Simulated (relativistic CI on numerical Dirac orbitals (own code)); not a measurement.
Sensitivity of the levels of Sg22+ to α and to the nuclear radius

Method of calculation: Dirac-Coulomb-Breit CI, KLI orbitals optimised for each configuration, derivatives by finite differences, unscaled Slater integrals, QED left out (own radial code, finite nucleus).

Configuration list (outside the closed core [Xe] 4f14 5d10): 5f⁴6s², 5f⁶, 5f⁵6s, 5f³6s²7s, 5f²6s²7s². The list is cut by size and lacks configurations that can hold low levels.

With x = (α/α₀)² − 1 an excitation energy changes as ω = ω₀ + qx; K = 2q/ω₀ is the relative enhancement. Terms are leading LS components, so labels can repeat. The field-shift factor is F = δν/δ⟨r²⟩ for the transition from the lowest level.

Lowest level 5f⁴6s² ⁵I4.

| Level | ω₀ (cm⁻¹) | q (cm⁻¹) | K | F (GHz/fm²) |
| --- | --- | --- | --- | --- |
| 5f⁴6s² ³F2 | 22066.9 | -4407 | -0.399 | -0.873 |
| 5f⁴6s² ⁵I5 | 27837.4 | 30010 | 2.16 | 19.3 |
| 5f⁴6s² ⁵I4 | 42883.7 | 23580 | 1.1 | 17.3 |
| 5f⁴6s² ⁵I6 | 43153.1 | 35430 | 1.64 | 24.5 |
| 5f⁴6s² ⁵F1 | 44689.5 | 27300 | 1.22 | 19.6 |
| 5f⁴6s² ³K7 | 49526.4 | 31200 | 1.26 | 23.3 |
| 5f⁴6s² ⁵F3 | 50963.1 | 27610 | 1.08 | 19.5 |
| 5f⁴6s² ⁵G2 | 52225.6 | 26960 | 1.03 | 19.6 |
| 5f⁴6s² ³K8 | 53566.3 | 28360 | 1.06 | 22.2 |
| 5f⁴6s² ⁵G3 | 54467.6 | 27500 | 1.01 | 19 |
| 5f⁴6s² ⁵S2 | 57535.8 | 31030 | 1.08 | 21.3 |
| 5f⁴6s² ³P0 | 60838.1 | 3610 | 0.119 | -20 |
| 5f⁴6s² ³G5 | 65286.1 | 32100 | 0.983 | 23.6 |
| 5f⁴6s² ³K6 | 70634.7 | 53760 | 1.52 | 36.8 |
| 5f⁴6s² ⁵F4 | 73641.6 | 40950 | 1.11 | 27.1 |
| 5f⁴6s² ⁵I7 | 77059.7 | 59960 | 1.56 | 39.6 |
| 5f⁴6s² ³M8 | 82357.0 | 60620 | 1.47 | 40.6 |
| 5f⁴6s² ⁵D1 | 84597.2 | 32430 | 0.767 | 8.08 |
| 5f⁴6s² ⁵G4 | 85524.3 | 54730 | 1.28 | 35.1 |
| 5f⁴6s² ³F4 | 87378.6 | 36800 | 0.842 | 25.2 |
| 5f⁴6s² ⁵F2 | 87428.9 | 56740 | 1.3 | 37.8 |
| 5f⁴6s² ³G3 | 88678.2 | 57870 | 1.31 | 39 |
| 5f⁴6s² ⁵G5 | 89457.7 | 50880 | 1.14 | 32.7 |

At this charge energies of transitions that change n are usually good to better than 1 %, and those within a shell (Δn = 0) to a few per cent. Terms inside the open d or f shell come out 10 to 20 % too wide with unscaled integrals.
